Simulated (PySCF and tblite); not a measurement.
The numbers below are computed, except where a source is named.
C₆H₆O₂, numbered as in [CH3:1][C:2](=[O:3])[c:4]1[cH:5][cH:6][o:7][cH:8]1.

First level. The ensemble was built from 60 distance-geometry starts (ETKDG and KDG, MMFF94s, GFN2-xTB) and rests on GFN2-xTB geometries. Energies: CAM-B3LYP-D3(BJ)/pcSseg-1 (IEF-PCM, chloroform), with GFN2-xTB thermal terms (modes under about 100 cm⁻¹ blended into free rotors). Symmetry numbers and mirror images are counted. Conformers within 3 kcal/mol (GFN2-xTB free energy) were kept, 10 at most. GIAO shieldings: CAM-B3LYP/pcSseg-1 (IEF-PCM, chloroform). Shifts are against TMS (¹H), TMS (¹³C) at the same level. (PySCF 2.14, tblite 0.8.)

It gives, at 298.15 K, with 2 conformers (largest weight 67 %): ¹H: 8.29 (H8, 1H), 7.67 (H6, 1H), 7.23 (H5, 1H), 2.62 (H1, 3H) ppm. ¹³C: 204.9 (C2), 159.6 (C8), 153.6 (C6), 137.9 (C4), 120.9 (C5), 31.9 (C1) ppm.

Second level: GFN2-xTB geometries, energies BHandHLYP-D3(BJ)/def2-SVP, shieldings PBE0/6-31++G**, on up to 4 of the same conformers.

Q: How do the averaged shifts change?

A: 
| signal | first | second | change (ppm) |
| --- | --- | --- | --- |
| H1 | 2.62 | 2.41 | -0.21 |
| H5 | 7.23 | 7.26 | 0.04 |
| H6 | 7.67 | 7.64 | -0.03 |
| H8 | 8.29 | 8.24 | -0.05 |
| C1 | 31.9 | 28.8 | -3.1 |
| C2 | 204.9 | 184.4 | -20.5 |
| C4 | 137.9 | 127.3 | -10.6 |
| C5 | 120.9 | 108.7 | -12.2 |
| C6 | 153.6 | 138.0 | -15.7 |
| C8 | 159.6 | 142.3 | -17.3 |

The largest weight becomes 64 %.

Shifts are unscaled: against experiment ¹³C can be off by 15 ppm or more and ¹H by 0.8 ppm.


Conformer gaps in def2-SVP or pcSseg-1 on xTB geometries can be 2 kcal/mol off for S=O, P=O and other polar bonds.
